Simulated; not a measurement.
Calculated with an electronic-structure code (gas phase, PBE0-D4/def2-TZVP geometries, no zero-point term in ΔE). CCSD(T)/CBS is the MP2 limit (def2-TZVPP, def2-QZVPP) plus CCSD(T) − MP2 in def2-TZVPP, frozen cores. For Ge outer-core shells are correlated without core-valence functions, which leaves a few kJ/mol of doubt a bond. Scalar relativity is left out up to krypton. One conformer a species, not always the lowest.

`O[SiH](Cl)[S][GeH2][Cl]` + `OC(F)Cl` → `Cl[SiH2][S][GeH2][Cl]` + `OC(O)(F)Cl`  (formal exchange of groups at the Si–O bond)

```tsv
species	CCSD/CBS(def2) energy (Eh)
`O[SiH](Cl)[S][GeH2][Cl]`	-3760.25380
`OC(F)Cl`	-673.96092
`Cl[SiH2][S][GeH2][Cl]`	-3685.02592
`OC(O)(F)Cl`	-749.13040
```

Problem. Work out ΔE.

Solution. ΔE = (-3685.02592) + (-749.13040) − (-3760.25380) − (-673.96092) = 0.05840 Eh = +153.3 kJ/mol. CCSD(T)/CBS gives +152.6 kJ/mol.

Largest T1 diagnostic among the species: 0.011.

Wall times of runs on species here: PBE0-D4/def2-TZVP vibrational analysis (2 runs), 47 s to 1.9 min each. They ran on 2 threads of Arm Neoverse V1 or Arm Neoverse V2. Shared hosts; development build.
